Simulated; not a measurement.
Fe2+, configuration [Ar] 3d6.

All-electron calculation, Dirac Kohn-Sham, PBE, spin-unpolarised, spherical densities, finite nucleus; open shells are shared between the two j in proportion to 2j + 1; Fermi nuclear charge, rms radius 3.7377 fm. Program: a radial shooting solver on a logarithmic mesh with Libxc functionals.

Energy parts (eV):
part                      energy
total                 -34600.778
kinetic                35082.106
electron-nucleus      -82371.878
Hartree                14191.009
exchange-correlation   -1502.014

Orbitals (lengths in bohr, moments of r in powers of bohr; <r^-3> diverges for s and p1/2; r(max) is where P^2 peaks):
\begin{tabular}{lrrrr}
orbital & occ. & eigenvalue (eV) & <r^-3> & r(max) \\ \hline
1s1/2 & 2 & -7016.038 & - & 0.03826 \\
2s1/2 & 2 & -837.6830 & - & 0.2224 \\
2p1/2 & 2 & -724.8231 & - & 0.1781 \\
2p3/2 & 4 & -712.3383 & 469.3 & 0.1806 \\
3s1/2 & 2 & -112.4485 & - & 0.7012 \\
3p1/2 & 2 & -79.5295 & - & 0.7092 \\
3p3/2 & 4 & -77.9922 & 58.19 & 0.7164 \\
3d3/2 & 2.4 & -25.8110 & 5.143 & 0.7106 \\
3d5/2 & 3.6 & -25.6533 & 5.050 & 0.7132 \\
\end{tabular}

The highest occupied level is 3d5/2 at -25.653 eV. For comparison, the ionisation energy in NIST's Atomic Spectra Database is 30.65 eV (measured). In exact Kohn-Sham theory the highest level is minus the ionisation energy, but local and semilocal functionals leave it too shallow, through self-interaction and a potential that decays too fast; potentials with the right tail come closer.

Beside tabulated values, note that spin-unpolarised runs miss the spin-polarisation part of the exchange energy of open shells.

The run behind this needed 0.08 s (wall time) on one thread (processor not recorded).
